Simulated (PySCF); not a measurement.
Compound: 1-methyl-1,4-cyclohexadiene, C₇H₁₀.
Numbering: `[CH3:1][C:2]1=[CH:3][CH2:4][CH:5]=[CH:6][CH2:7]1` (hydrogens: H8, H9, H10 on C1; H11 on C3; H12, H13 on C4; H14 on C5; H15 on C6; H16, H17 on C7)

The same species was optimised twice, with GFN2-xTB and with PBE0-D3(BJ)/def2-SVP (PySCF), and the same property calculations (PySCF, gas phase) were run on both structures.

| coordinate | GFN2-xTB | PBE0-D3(BJ)/def2-SVP | change |
| --- | --- | --- | --- |
| C2=C3 (Å) | 1.324 | 1.340 | +0.016 |
| C5=C6 (Å) | 1.320 | 1.335 | +0.015 |
| C1–C2 (Å) | 1.499 | 1.497 | -0.002 |
| C2–C7 (Å) | 1.503 | 1.504 | +0.001 |
| C4–C5 (Å) | 1.495 | 1.496 | +0.001 |
| C6–C7 (Å) | 1.496 | 1.496 | 0.000 |
| C3–C4 (Å) | 1.496 | 1.496 | 0.000 |
| C2–C7–C6 (°) | 113.2 | 114.1 | +0.9 |
| C1–C2–C7 (°) | 115.1 | 115.9 | +0.8 |
| C3–C2–C7 (°) | 122.3 | 121.6 | -0.7 |
| C3–C4–C5 (°) | 112.6 | 113.2 | +0.6 |
| C5–C6–C7 (°) | 123.8 | 123.4 | -0.4 |
| C4–C5–C6 (°) | 123.4 | 123.2 | -0.2 |
| C2–C3–C4 (°) | 124.6 | 124.4 | -0.2 |
| C1–C2–C3 (°) | 122.5 | 122.5 | 0.0 |

Rotational constants: A = 4892, B = 2406, C = 1662 MHz (GFN2-xTB) against A = 4855, B = 2382, C = 1646 MHz (PBE0-D3(BJ)/def2-SVP). Point groups within 0.08 Å: Cs and Cs.

On the GFN2-xTB structure: lowest singlet, TDDFT (eV) 6.24 [wB97X-D/def2-SVPD]; lowest triplet, Tamm–Dancoff (eV) 4.49 [wB97X-D/def2-SVPD]; isotropic polarisability (au) 79.1 [wB97X-D/def2-SVPD]; HOMO (eV) -8.37 [wB97X-D/def2-SVPD]; LUMO (eV) 2.33 [wB97X-D/def2-SVPD]; dipole (D) 0.22 [wB97X-D/def2-SVPD]; HOMO (eV) -6.56 [PBE0/pcSseg-1]; LUMO (eV) 0.60 [PBE0/pcSseg-1]; dipole (D) 0.23 [PBE0/pcSseg-1]; GIAO shielding of C1 (ppm) 159.9 [PBE0/pcSseg-1]; GIAO shielding of C2 (ppm) 49.2 [PBE0/pcSseg-1]; GIAO shielding of C3 (ppm) 61.1 [PBE0/pcSseg-1]; GIAO shielding of C4 (ppm) 155.1 [PBE0/pcSseg-1]; GIAO shielding of C5 (ppm) 55.8 [PBE0/pcSseg-1]; GIAO shielding of C6 (ppm) 55.7 [PBE0/pcSseg-1]; GIAO shielding of C7 (ppm) 152.4 [PBE0/pcSseg-1].

Task: What do these properties become on the PBE0-D3(BJ)/def2-SVP structure?

Result: 
```json
{"property": "lowest singlet, TDDFT (eV)", "level": "wB97X-D/def2-SVPD", "on GFN2-xTB": "6.24", "on PBE0-D3(BJ)/def2-SVP": "6.07", "change": "-0.17"}
{"property": "lowest triplet, Tamm–Dancoff (eV)", "level": "wB97X-D/def2-SVPD", "on GFN2-xTB": "4.49", "on PBE0-D3(BJ)/def2-SVP": "4.32", "change": "-0.17"}
{"property": "isotropic polarisability (au)", "level": "wB97X-D/def2-SVPD", "on GFN2-xTB": "79.1", "on PBE0-D3(BJ)/def2-SVP": "80.8", "change": "+1.7"}
{"property": "HOMO (eV)", "level": "wB97X-D/def2-SVPD", "on GFN2-xTB": "-8.37", "on PBE0-D3(BJ)/def2-SVP": "-8.29", "change": "+0.08"}
{"property": "LUMO (eV)", "level": "wB97X-D/def2-SVPD", "on GFN2-xTB": "2.33", "on PBE0-D3(BJ)/def2-SVP": "2.22", "change": "-0.11"}
{"property": "dipole (D)", "level": "wB97X-D/def2-SVPD", "on GFN2-xTB": "0.22", "on PBE0-D3(BJ)/def2-SVP": "0.23", "change": "+0.01"}
{"property": "energy, GFN2-xTB geometry as zero (kcal/mol)", "level": "wB97X-D/def2-SVPD", "on GFN2-xTB": "0.0", "on PBE0-D3(BJ)/def2-SVP": "-0.9", "change": "-0.9"}
{"property": "HOMO (eV)", "level": "PBE0/pcSseg-1", "on GFN2-xTB": "-6.56", "on PBE0-D3(BJ)/def2-SVP": "-6.49", "change": "+0.07"}
{"property": "LUMO (eV)", "level": "PBE0/pcSseg-1", "on GFN2-xTB": "0.60", "on PBE0-D3(BJ)/def2-SVP": "0.50", "change": "-0.10"}
{"property": "dipole (D)", "level": "PBE0/pcSseg-1", "on GFN2-xTB": "0.23", "on PBE0-D3(BJ)/def2-SVP": "0.24", "change": "+0.01"}
{"property": "energy, GFN2-xTB geometry as zero (kcal/mol)", "level": "PBE0/pcSseg-1", "on GFN2-xTB": "0.0", "on PBE0-D3(BJ)/def2-SVP": "-0.4", "change": "-0.4"}
{"property": "GIAO shielding of C1 (ppm)", "level": "PBE0/pcSseg-1", "on GFN2-xTB": "159.9", "on PBE0-D3(BJ)/def2-SVP": "158.3", "change": "-1.6"}
{"property": "GIAO shielding of C2 (ppm)", "level": "PBE0/pcSseg-1", "on GFN2-xTB": "49.2", "on PBE0-D3(BJ)/def2-SVP": "46.3", "change": "-2.9"}
{"property": "GIAO shielding of C3 (ppm)", "level": "PBE0/pcSseg-1", "on GFN2-xTB": "61.1", "on PBE0-D3(BJ)/def2-SVP": "57.6", "change": "-3.5"}
{"property": "GIAO shielding of C4 (ppm)", "level": "PBE0/pcSseg-1", "on GFN2-xTB": "155.1", "on PBE0-D3(BJ)/def2-SVP": "153.8", "change": "-1.3"}
{"property": "GIAO shielding of C5 (ppm)", "level": "PBE0/pcSseg-1", "on GFN2-xTB": "55.8", "on PBE0-D3(BJ)/def2-SVP": "52.2", "change": "-3.6"}
{"property": "GIAO shielding of C6 (ppm)", "level": "PBE0/pcSseg-1", "on GFN2-xTB": "55.7", "on PBE0-D3(BJ)/def2-SVP": "52.4", "change": "-3.3"}
{"property": "GIAO shielding of C7 (ppm)", "level": "PBE0/pcSseg-1", "on GFN2-xTB": "152.4", "on PBE0-D3(BJ)/def2-SVP": "150.9", "change": "-1.5"}
```

The heavy atoms differ by 0.008 Å rms after alignment. Among bonds between heavy atoms C2=C3 and C5=C6 change most and about equally (+0.015 to +0.016 Å). Changes are differences of the printed values. Neither structure is proved a minimum here.

The pairwise dispersion term of wB97X-D wasn't added to the energies; at a given geometry it leaves orbitals and properties as they are.

Wall-clock times with 17 atoms in the input: PBE0/pcSseg-1 NMR shielding (2 runs), 16 to 19 s each; PBE0-D3(BJ)/def2-SVP geometry optimisation, 33 s; TDDFT wB97X-D/def2-SVPD (2 runs), 37 s to 1.9 min each. They ran on one thread (processor not recorded). This isn't a like-for-like benchmark.
